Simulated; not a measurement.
Rb V, configuration [Ar] 3d10 4s1.75 4p3 5s0.25 (fractional occupations, a model configuration).

Calculated with a radial shooting solver on a logarithmic mesh with Libxc functionals: scalar-relativistic Kohn-Sham, RPBE, spin-polarised, spherical densities, finite nucleus; open shells are filled with parallel spins first (spin-orbit coupling, left out, can overturn this in heavy ions); Fermi nuclear charge, rms radius 4.2036 fm.

Energy parts (Ry):
part                        energy
total                  -5953.02857
kinetic                 6097.23683
electron-nucleus      -14216.97882
Hartree                 2365.53313
exchange-correlation    -198.81972

Orbitals (lengths in bohr, moments of r in powers of bohr; <r^-3> diverges for s and p1/2; r(90%) holds 90 % of the orbital's charge):
orbital  occ.  eigenvalue (Ry)      <r>  <r^-3>  r(90%)
1s up       1        -1109.164  0.04029       -  0.0721
1s down     1        -1109.136  0.04029       -  0.0721
2s up       1        -151.6739   0.1778       -   0.275
2s down     1        -151.6579   0.1778       -   0.275
2p up       3        -134.9064   0.1551    1644   0.253
2p down     3        -134.8796   0.1551    1644   0.253
3s up       1        -25.92040   0.5100       -   0.757
3s down     1        -25.88613   0.5097       -   0.756
3p up       3        -20.53866   0.5180   249.7   0.788
3p down     3        -20.49923   0.5174   249.9   0.786
3d up       5        -11.64360   0.5233   31.04   0.852
3d down     5        -11.59508   0.5207   31.20   0.845
4s up       1         -6.00984    1.354       -    1.96
4s down  0.75         -5.64871    1.356       -    1.97
4p up       3         -4.67716    1.499   32.92    2.19
4p down     0         -4.32032    1.519   32.68    2.24
5s up    0.25         -2.30059    2.969       -    4.20

The highest occupied level is 5s up at -31.301 eV. The configuration is held as typed, so some empty levels lie below it. The density falls to 0.001 e/bohr^3 at r = 3.33 bohr. The electron density at the nucleus is 5.584e+04 e/bohr^3 (large components only).

The calculation behind this took 0.26 s of wall time on one thread (processor not recorded).
